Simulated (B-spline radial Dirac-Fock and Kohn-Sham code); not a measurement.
# Core and valence levels of W⁶⁺

System: W⁶⁺, configuration 1s2 2s2 2p6 3s2 3p6 3d10 4s2 4p6 4d10 4f14 5s2 5p6, inside a Watson sphere of charge -6 and radius 2 Å (a model of the Madelung potential; inside it an electron's potential energy is raised by 43.2 eV); nuclear rms radius 5.3658 fm (A = 184).

Method: Dirac-Fock energy differences between relaxed states, corrected for Breit and QED terms. Computed with an atomic code on a B-spline grid. Electron correlation is not included. Energies are counted from the vacuum level.

All terms are in eV, carry their sign (relaxation lowers the binding energy) and add up to the binding energy; ⟨r⟩ is the mean radius of the orbital in the initial state.

| subshell | −ε (Koopmans) | relaxation | Gaunt | retardation | QED | binding energy | ⟨r⟩ (bohr) |
| --- | --- | --- | --- | --- | --- | --- | --- |
| K | 70001.7 | -85.32 | -252.13 | 22.98 | -120.08 | 69567.1 | 0.018 |
| L1 | 12246.4 | -49.95 | -27.51 | 1.93 | -17.53 | 12153.4 | 0.077 |
| L2 | 11686.6 | -54.43 | -47.39 | 5.06 | 0.03 | 11589.8 | 0.064 |
| L3 | 10331.1 | -51.35 | -32.54 | 6.88 | -1.70 | 10252.4 | 0.072 |
| M1 | 2907.7 | -27.15 | -4.91 | 0.30 | -4.04 | 2871.9 | 0.200 |
| M2 | 2659.4 | -28.16 | -8.74 | 0.83 | -0.09 | 2623.3 | 0.190 |
| M3 | 2361.7 | -26.53 | -5.70 | 1.28 | -0.43 | 2330.4 | 0.205 |
| M4 | 1949.5 | -29.22 | -3.73 | 0.33 | 0.31 | 1917.2 | 0.180 |
| M5 | 1885.4 | -28.63 | -2.49 | 0.36 | 0.14 | 1854.8 | 0.184 |
| N1 | 658.6 | -9.70 | -1.00 | 0.07 | -0.97 | 647.0 | 0.450 |
| N2 | 554.5 | -9.52 | -1.80 | 0.18 | 0.00 | 543.4 | 0.456 |
| N3 | 484.9 | -8.43 | -1.07 | 0.28 | -0.08 | ? | 0.487 |
| N4 | 313.6 | -8.07 | -0.49 | 0.04 | 0.08 | 305.2 | 0.505 |
| N5 | 300.6 | -7.72 | -0.24 | 0.05 | 0.04 | 292.7 | 0.516 |
| N6 | 84.40 | -6.61 | 0.13 | -0.04 | 0.05 | 77.94 | 0.587 |
| N7 | 81.99 | -6.42 | 0.22 | -0.04 | 0.04 | 75.80 | 0.596 |
| O1 | 124.8 | -1.03 | -0.16 | 0.01 | -0.17 | 123.4 | 1.059 |
| O2 | 89.42 | -0.92 | -0.25 | 0.02 | 0.01 | 88.27 | 1.143 |
| O3 | 78.17 | -0.74 | -0.14 | 0.04 | -0.01 | 77.33 | 1.222 |

Question: Which binding energy belongs in the row of N3?

Answer: 475.6 eV, the sum of the terms in that row (to rounding).

For the deepest level, K (1s), the Breit terms make up -0.329 % of the binding energy, QED -0.173 % and orbital relaxation -0.123 %.

Spin-orbit splittings: 2p 1337.5 eV, 3p 292.9 eV, 3d 62.41 eV, 4p 67.81 eV, 4d 12.48 eV, 4f 2.14 eV, 5p 10.94 eV.
